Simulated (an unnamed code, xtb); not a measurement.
# Redistribution: SiH(SH)3 + SiH3(SH) → Si(SH)4 + SiH4

Species: SiH(SH)3, singlet; SiH3(SH) (sulfanylsilane), singlet; Si(SH)4, singlet; SiH4 `[SiH4]`, singlet. The partners trade H for SH; both sit on Si, so the bond types are kept.

Shapes, held fixed at every level: PBE0-D4/def2-TZVP. Flexible molecules stand in one conformer, not always the lowest. Programs: unnamed code, xtb 6.7.1, xtb 6.7.1 later snapshot. The zero-point and thermal change to 298 K, harmonic and unscaled (PBE0-D4/def2-TZVP), is -1.2 kJ/mol.

| level | kind | ΔH(298 K) (kJ/mol) | less CCSD(T)/CBS estimate | core time (sum over the molecules) |
| --- | --- | --- | --- | --- |
| GFN2-xTB | semi-empirical | +27.7 | +46.1 | – |
| HF/def2-TZVPP | Hartree–Fock | -7.3 | +11.1 | – |
| r2SCAN-D4/def2-TZVPP | meta-GGA | -19.9 | -1.5 | 64 s |
| BHLYP-D4/def2-TZVPP | global hybrid | -21.2 | -2.8 | 49 s |
| PBE0-D4/def2-TZVPP | global hybrid | -20.7 | -2.3 | 54 s |
| wB97X-V/def2-TZVPP | range-separated hybrid | -18.1 | +0.3 | 1.7 min |
| CCSD/def2-SVP | coupled cluster or CI | -20.4 | -2.0 | – |
| CCSD(T)/CBS estimate | coupled cluster or CI | -18.4 | 0.0 | 16 min |

The highest level, CCSD(T)/CBS estimate, gives ΔH(298 K) = -18.4 kJ/mol; the levels span -21.2 to +27.7. They disagree on the sign: 1 of 8 are positive. The column of differences is taken from that level and isn't an error. No measured value is set beside it here. The CBS estimate extrapolates MP2 from def2-TZVPP and def2-QZVPP and adds CCSD(T) − MP2 in the triple-zeta set, cores frozen. Core time is wall time times threads, on shared x86 and Arm servers, and rough.

Cost: PBE0-D4/def2-TZVP vibrational analysis in the unnamed code (4 runs, 5 to 9 atoms), 9 s to 4.6 min each on 2 to 4 threads. Some hosts were shared, so the times are rough. The unnamed code was a development build.
